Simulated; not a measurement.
The bohrium ion Bh2+, 105 electrons, occupied as [Rn] 5f14 6d4 7s1. Calculated with a radial shooting solver on a logarithmic mesh with Libxc functionals: Dirac Kohn-Sham, BLYP, spin-unpolarised, spherical densities, point nucleus; open shells fill j = l - 1/2 first.

Unscreened Slater integrals over Kohn-Sham orbitals (hartree). Large and small components are both included. Empty in this configuration: 6d5/2.

\begin{tabular}{lr}
integral & value \\ \hline
F0(6d3/2,6d3/2) & 0.46860 \\
F2(6d3/2,6d3/2) & 0.24833 \\
F0(6d3/2,7s1/2) & 0.38732 \\
G2(6d3/2,7s1/2) & 0.13746 \\
F0(6d3/2,5f7/2) & 0.58579 \\
F2(6d3/2,5f7/2) & 0.17873 \\
G3(6d3/2,5f7/2) & 0.062878 \\
G5(6d3/2,5f7/2) & 0.049063 \\
F0(6d3/2,5f5/2) & 0.58768 \\
F2(6d3/2,5f5/2) & 0.17427 \\
G1(6d3/2,5f5/2) & 0.069805 \\
G3(6d3/2,5f5/2) & 0.058532 \\
F0(6d3/2,6d5/2) & 0.45358 \\
F2(6d3/2,6d5/2) & 0.23952 \\
G2(6d3/2,6d5/2) & 0.23852 \\
G4(6d3/2,6d5/2) & 0.15873 \\
F0(7s1/2,7s1/2) & 0.34644 \\
F0(7s1/2,5f7/2) & 0.43912 \\
G3(7s1/2,5f7/2) & 0.021327 \\
F0(7s1/2,5f5/2) & 0.44006 \\
G3(7s1/2,5f5/2) & 0.020481 \\
F0(7s1/2,6d5/2) & 0.38005 \\
G2(7s1/2,6d5/2) & 0.15051 \\
F0(5f7/2,5f7/2) & 1.0727 \\
F2(5f7/2,5f7/2) & 0.54079 \\
F4(5f7/2,5f7/2) & 0.35756 \\
F6(5f7/2,5f7/2) & 0.26446 \\
F0(5f7/2,5f5/2) & 1.0867 \\
F2(5f7/2,5f5/2) & 0.54774 \\
F4(5f7/2,5f5/2) & 0.36229 \\
G2(5f7/2,5f5/2) & 0.54637 \\
G4(5f7/2,5f5/2) & 0.36154 \\
G6(5f7/2,5f5/2) & 0.26750 \\
F0(5f7/2,6d5/2) & 0.55422 \\
F2(5f7/2,6d5/2) & 0.15815 \\
F4(5f7/2,6d5/2) & 0.077825 \\
G1(5f7/2,6d5/2) & 0.060784 \\
G3(5f7/2,6d5/2) & 0.051425 \\
G5(5f7/2,6d5/2) & 0.040493 \\
F0(5f5/2,5f5/2) & 1.1011 \\
F2(5f5/2,5f5/2) & 0.55549 \\
F4(5f5/2,5f5/2) & 0.36770 \\
F0(5f5/2,6d5/2) & 0.55582 \\
F2(5f5/2,6d5/2) & 0.15397 \\
F4(5f5/2,6d5/2) & 0.074644 \\
G1(5f5/2,6d5/2) & 0.055188 \\
G3(5f5/2,6d5/2) & 0.047761 \\
G5(5f5/2,6d5/2) & 0.037890 \\
F0(6d5/2,6d5/2) & 0.44014 \\
F2(6d5/2,6d5/2) & 0.23306 \\
F4(6d5/2,6d5/2) & 0.15492 \\
\end{tabular}

Timing: the run behind this took 0.31 s of wall time on one thread (processor not recorded).
